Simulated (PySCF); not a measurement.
## Computed structure and properties of Lu(NC)3

System: Lu(NC)3 (singlet); start: template (D3h). Method: PySCF 2.14.0, RKS PBE0, Lu def2-SVP with ECP28, N def2-SVP, C def2-SVP; non-relativistic Hamiltonian with scalar-relativistic core potentials where named; density fitting; no spin-orbit coupling.

Input of the relaxation:

```python
mol = gto.M(atom='''
Lu     0.00000     0.00000    -0.00000
N      2.27382    -0.00002    -0.00000
C      3.45381    -0.00002    -0.00000
N     -1.13690     1.96919    -0.00000
C     -1.72689     2.99110    -0.00000
N     -1.13692    -1.96918     0.00000
C     -1.72693    -2.99108     0.00000''',
    basis={'Lu': 'def2-SVP', 'N': 'def2-SVP', 'C': 'def2-SVP'},
    ecp={'Lu': 'def2-SVP'},
    charge=0, spin=0)
mf = dft.RKS(mol, xc='PBE0')
mf.grids.atom_grid = (50, 194)  # f atoms: unpruned, at least (60, 302)
mf = mf.density_fit()  # fitting sets: Lu def2-universal-JKFIT, N def2-universal-JKFIT, C def2-universal-JKFIT
mf.conv_tol = 1e-08; mf.max_cycle = 55
mf.kernel(dm0)  # dm0: converged density of the start geometry
# quasi-Newton relaxation in Cartesian coordinates to a largest gradient under 0.00045 Eh/bohr, steps kept in the point group
```

Run from Python with OMP_NUM_THREADS=4; the lines above give its settings. Where DIIS fails, smearing, a level shift and second-order steps follow.
It took 31 s on 4 threads of Arm Neoverse V2, on a shared host, from the converged density of the start.

Course of the relaxation:

```csv
step,energy above end (eV),largest force component within the symmetry (eV/Å)
0,0.5786,2.782
1,0.1951,1.337
2,0.0095,0.390
3,0.0002,0.028
4,0.0000,0.005
```

Relaxed geometry (D3h):

```xyz
7

Lu    0.0000    0.0000    0.0000
N     2.1145    0.0000    0.0000
C     3.3013    0.0000    0.0000
N    -1.0572    1.8312    0.0000
C    -1.6506    2.8590    0.0000
N    -1.0572   -1.8312    0.0000
C    -1.6507   -2.8590    0.0000
```

```
    contact      Å
Lu1–N2 (NC)  2.114
Lu1–N4 (NC)  2.114
Lu1–N6 (NC)  2.114
```

On the finer grid (75, 302):

* HOMO: -8.89 eV
* LUMO: -3.46 eV
* Dipole about the centre of mass: 0.00 D
* Set of Mulliken populations of Lu1 outside the core potential: s 4.27, p 12.29, d 10.85, f 14.04
* D3(BJ) dispersion energy (not in the energies): -0.171 eV

```json
{"atom": "Lu1", "Mulliken (e)": "1.55", "Löwdin (e)": "0.72", "spin (e)": "0.00"}
{"atom": "N2", "Mulliken (e)": "-0.42", "Löwdin (e)": "-0.19", "spin (e)": "0.00"}
{"atom": "C3", "Mulliken (e)": "-0.09", "Löwdin (e)": "-0.05", "spin (e)": "0.00"}
{"atom": "N4", "Mulliken (e)": "-0.42", "Löwdin (e)": "-0.19", "spin (e)": "0.00"}
{"atom": "C5", "Mulliken (e)": "-0.09", "Löwdin (e)": "-0.05", "spin (e)": "0.00"}
{"atom": "N6", "Mulliken (e)": "-0.42", "Löwdin (e)": "-0.19", "spin (e)": "0.00"}
{"atom": "C7", "Mulliken (e)": "-0.09", "Löwdin (e)": "-0.05", "spin (e)": "0.00"}
```

On the grid (50, 194), as all that follows. Harmonic modes: a minimum within the noise of the softest modes; lowest 15 cm⁻¹ (negative: unstable), highest 2160 cm⁻¹, zero-point energy 0.538 eV.

Taking off one NC (charge -1, singlet; the rest: singlet) in vacuum, both parts rigid, costs 9.40 eV; the small basis without counterpoise inflates it. Most of it is the attraction of opposite charges; other ways to part are cheaper, and one spin state was tried for the rest.

Rigid scan of NC along the line from its metal, all other atoms held (where the atom bridges, its other bond changes as well):

```json
{"distance to N2 (Å)": "1.81", "energy (eV)": "1.143"}
{"distance to N2 (Å)": "1.91", "energy (eV)": "0.437"}
{"distance to N2 (Å)": "2.01", "energy (eV)": "0.094"}
{"distance to N2 (Å)": "2.11", "energy (eV)": "0.000"}
{"distance to N2 (Å)": "2.21", "energy (eV)": "0.071"}
{"distance to N2 (Å)": "2.31", "energy (eV)": "0.249"}
{"distance to N2 (Å)": "2.51", "energy (eV)": "0.768"}
{"distance to N2 (Å)": "2.81", "energy (eV)": "1.663"}
{"distance to N2 (Å)": "3.21", "energy (eV)": "2.759"}
{"distance to N2 (Å)": "3.71", "energy (eV)": "3.800"}
```

One start shape was tried, so this needn't be the lowest isomer.
